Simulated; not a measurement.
CH5AlO2Si can be A, `[OH][Al]1[CH2][SiH]1O`, or B, `O=[C]([AlH2])O[SiH3]`.

Calculated with an electronic-structure code (gas phase, PBE0-D4/def2-TZVP geometries, no zero-point term in ΔE). CCSD(T)/CBS is the MP2 limit (def2-TZVPP, def2-QZVPP) plus CCSD(T) − MP2 in def2-TZVPP, frozen cores. DFT in def2-TZVPP. B3LYP here is the variant with VWN-RPA as its local correlation; programs differ in this. Each species was taken in one conformer, which may not be the lowest.

A:

Z-matrix (Å, degrees):
```
C
Al 1 1.950
Si 1 1.896 2 74.2
H 1 1.108 2 95.2 3 -107.2
H 1 1.090 2 140.7 3 124.8
O 2 1.690 1 137.5 3 179.4
O 3 1.652 1 120.8 2 -127.9
H 3 1.495 1 109.1 2 105.2
H 6 0.956 2 124.3 1 -167.4
H 7 0.959 3 116.7 1 -118.9
```

B:

```xyz
10

O     0.611    1.412   -0.219
C    -0.256    0.571   -0.260
Al   -2.105    0.919   -0.993
O    -0.021   -0.677    0.197
Si    1.529   -0.990    0.819
H    -3.179   -0.241   -1.003
H    -2.384    2.376   -1.533
H     2.562   -0.816   -0.227
H     1.805   -0.142    1.999
H     1.439   -2.413    1.219
```

Q: Which isomer does CCSD(T)/CBS put lower? Give the gap. (An estimate is asked.)

A: Computed: A, by 33.1 kcal/mol.

Q: Give E(B) − E(A) in kcal/mol with MP2/def2-TZVPP, r2SCAN-D4, B3LYP, CCSD/def2-TZVPP, B3LYP-D4, ωB97M-V, PBE-D4. (Estimate.)

A: The calculation gave: MP2/def2-TZVPP 33.8, r2SCAN-D4 33.1, B3LYP 26.9, CCSD/def2-TZVPP 29.9, B3LYP-D4 26.6, ωB97M-V 29.8, PBE-D4 32.6. None reverses the order clearly.

Largest T1 diagnostic: 0.016.

From PBE to PBE0 (25 % exact exchange), in def2-TZVPP and without D4, E(B) − E(A) moves by +1.5 kcal/mol. In def2-TZVPP, CCSD(T) changes the Hartree–Fock value by +13.1 kcal/mol (the triples alone add +0.4 kcal/mol) and MP2 changes it by +16.7 kcal/mol.

Wall-clock times of runs on species here (10 atoms): PBE-D4/def2-TZVPP single point (2 runs), 1.2 to 2.4 s each; B97M-V/def2-TZVPP single point, 3.3 s; r2SCAN-D4/def2-TZVPP single point (2 runs), 2.1 to 4.6 s each; wB97M-V/def2-TZVPP single point (2 runs), 5 to 11 s each; PBE0-D4/def2-TZVP relaxation (2 runs), 18 to 24 s each; PBE0-D4/def2-TZVP vibrational analysis, 73 s. They ran on 4 threads of Arm Neoverse V2 or Intel Xeon 6975P-C. The hosts were shared with other jobs. The program was a development build.
